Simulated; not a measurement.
Reactions of FGeH4N, SMILES `[NH2][GeH2][F]`.

Computed with an electronic-structure code on PBE0-D4/def2-TZVP structures; ΔE is electronic, products minus reactants. CCSD(T)/CBS is the MP2 limit (def2-TZVPP, def2-QZVPP) plus CCSD(T) − MP2 in def2-TZVPP, frozen cores. This one scheme is used for every species, atoms too. Open shells (•) are unrestricted, without spin–orbit coupling. Spin–orbit coupling would lower the free atoms: a little for F; clearly for Ge. For Ge outer-core shells are correlated without core-valence functions, so the limit isn't a true one: a few kJ/mol of doubt a bond, and 10 to 20 or more in all where bonds break to atoms. Scalar relativity is left out up to krypton. One conformer a species, not always the lowest.

Q: Order these by ΔE at CCSD(T)/CBS, lowest first. (Best estimate.)
A. `[NH2][GeH2][F]` + `BF` → `F[BH][GeH2][F]` + NH₃
B. `[NH2][GeH2][F]` → F• + Ge• + 4 H• + N•
C. `[NH2][GeH2][F]` → H₂ + `[NH2][Ge][F]`
D. `[NH2][GeH2][F]` + silanol → `[F][GeH2][O][SiH3]` + NH₃
E. `[NH2][GeH2][F]` + `C=N` → `C=[N][GeH2][NH2]` + H–F

A: D (-33.9 kJ/mol), A (+43.0 kJ/mol), C (+52.8 kJ/mol), E (+64.5 kJ/mol), B (+2210.1 kJ/mol).

Largest T1 diagnostic: 0.014, for `[NH2][Ge][F]`.

Wall-clock times of runs on species here (2 to 10 atoms): PBE0-D4/def2-TZVPP single point (11 runs), 0.05 to 3.3 s each; MP2/def2-QZVPP single point (5 runs), 4.3 to 21 s each. They ran on 2 to 4 threads of AMD EPYC 7R13 or Arm Neoverse V1 (where recorded). Some hosts were shared, and the program was a development build.
